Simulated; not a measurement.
Values are calculated unless marked as measured or tabulated.
Q: These are the eigenvalues of the occupied orbitals of an atom or ion with whole-number occupations (hartree). Level of theory: Dirac Kohn-Sham, BLYP, spin-unpolarised, spherical densities, finite nucleus; Fermi nuclear charge, rms radius of each element as measured or else 0.836 A^(1/3) + 0.57 fm (a radial shooting solver on a logarithmic mesh with Libxc functionals).

1s1/2: -6375.432
2s1/2: -1272.414
2p1/2: -1237.598
2p3/2: -912.9621
3s1/2: -337.0904
3p1/2: -320.2472
3p3/2: -242.4263
3d3/2: -215.9730
3d5/2: -202.0685
4s1/2: -93.98504
4p1/2: -85.85328
4p3/2: -64.01776
4d3/2: -51.30200
4d5/2: -47.64104
4f5/2: -30.91261
4f7/2: -29.85271
5s1/2: -23.24081
5p1/2: -19.69116
5p3/2: -13.63438
5d3/2: -8.45451
5d5/2: -7.58058
6s1/2: -3.78241
6p1/2: -2.59045
5f5/2: -1.61177
6p3/2: -1.47496
5f7/2: -1.44688
7s1/2: -0.27254
6d3/2: -0.21665
6d5/2: -0.14800

Which element is it, and in what charge state? The configuration may be excited. Open shells, if any, fill j = l - 1/2 first.

A: Z = 108, hassium, charge 0: Hs in [Rn] 5f14 6d6 7s2. The list shows which subshells hold electrons but not how many an open one holds; the 1s level, -6375.4 hartree, gives Z - s = 112.9 by -(Z - s)^2/2, which with screening and relativity narrows Z to a few neighbours, and the depths of the outer levels then fix element, charge and occupations together.

The run behind this needed 0.2 s of wall time on one thread (processor not recorded).
